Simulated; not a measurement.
Rb3+, configuration [Ar] 3d10 4s2 4p4. Calculated with a radial shooting solver on a logarithmic mesh with Libxc functionals: scalar-relativistic Kohn-Sham, PBEsol, spin-polarised, spherical densities, finite nucleus; open shells are filled with parallel spins first (spin-orbit coupling, left out, can overturn this in heavy ions); Fermi nuclear charge, rms radius 4.2036 fm.

Radial electron density D(r) = 4 pi r^2 rho(r):

```
   r/bohr * D(r) (the largest magnitude, 55.5, reaches the edge; | marks zero)
 0.002037 | *
 0.002696 |  *
 0.003538 |    *
 0.004644 |       *
 0.006096 |           *
 0.008001 |                *
  0.01059 |                       *
   0.0139 |                               *
  0.01824 |                                       *
  0.02394 |                                            *
  0.03168 |                                            *
  0.04158 |                                         *
  0.05458 |                                     *
  0.07164 |                                       *
  0.09403 |                                                *
   0.1244 |                                                      *
   0.1633 |                                                *
   0.2143 |                                   *
   0.2814 |                               *
   0.3723 |                                     *
   0.4886 |                                   *
   0.6414 |                     *
   0.8419 |         *
    1.105 |     *
    1.462 |    *
    1.919 |  *
    2.519 |*
    3.306 *
    4.375 *
```

D(r) has 3 maxima, at r = 0.0283, 0.126, 0.413 bohr, and minima at 0.0582, 0.264 bohr, inside which lie 2.06, 11.06 electrons.

Time and hardware: the calculation behind this took 0.24 s of wall time on one thread (processor not recorded).
